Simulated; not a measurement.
The gradient vanishes at this geometry of O2Zr (point group D∞h).

```xyz
3

O      0.0000     0.0000    -1.8655
Zr     0.0000     0.0000     0.0000
O      0.0000     0.0000     1.8655
```
Charge 0, spin multiplicity 1.

### Question
A frequency calculation with PBE-D3(BJ)/def2-TZVP with def2 ECPs, restricted follows. What does it show?

### Answer
Saddle of order 2, 363i, 363i cm⁻¹. Vibrational wavenumbers (cm⁻¹): 363i, 363i, 681, 827. The lowest imaginary mode moves mainly O1, O3. Stepping along it and relaxing lowers the energy by 56.7 kcal/mol: the network is kept, and the end is a bent chain O–Zr–O (that point against this one: O–Zr 1.78 against 1.87 Å; sorted bond angles differing by up to 73°), and the point group is then C2v (minimum). The finite-difference Hessian keeps the D3 coordination weights fixed. Spin–orbit coupling is left out, which matters for heavy atoms. The multiplicity was held at 1; other spin states were not compared, and one may lie lower.
